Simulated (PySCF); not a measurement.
# Computed vibrations of [Hg(HCN)2]2+

[Hg(HCN)2]2+ (singlet). PySCF 2.14.0, RKS B3LYP, Hg def2-SVP with ECP60, N def2-SVP, C def2-SVP, H def2-SVP; non-relativistic Hamiltonian with scalar-relativistic core potentials where named; density fitting; no spin-orbit coupling. Central differences of gradients.

```xyz
7

Hg    0.0000    0.0000    0.0000
N     0.0000    0.0000    2.0288
C     0.0000    0.0000    3.1781
H     0.0000    0.0000    4.2770
N     0.0000    0.0000   -2.0288
C     0.0000    0.0000   -3.1781
H     0.0000    0.0000   -4.2770
```

Run from Python with OMP_NUM_THREADS=2. Where DIIS fails, smearing, a level shift and second-order steps follow.
It took 38 s on 2 threads of Arm Neoverse N1 (shared host).

Task: What are the harmonic wavenumbers and infrared intensities?

Result: Modes are labelled in D∞h; negative numbers are unstable modes, those under 60 cm⁻¹ near the noise; a finer grid moves soft modes by up to 10 cm⁻¹.
```csv
cm⁻¹,km/mol,symmetry
82,42.2,πu
82,42.2,πu
244,0.0,πg
244,0.0,πg
308,61.5,πu
308,61.5,πu
386,0.0,σg+
443,5.9,σu+
832,0.0,πg
832,0.0,πg
832,38.1,πu
832,38.1,πu
2276,529.0,σu+
2279,0.0,σg+
3294,498.7,σu+
3296,0.0,σg+
```

Task: Is this a minimum?

Result: Yes. Ideal gas at 298.15 K and 1 bar: S = 320.5 J/(mol K), Cp = 96.3 J/(mol K), H − H(0 K) = 19.8 kJ/mol (rigid rotor, harmonic modes, spin degeneracy alone).
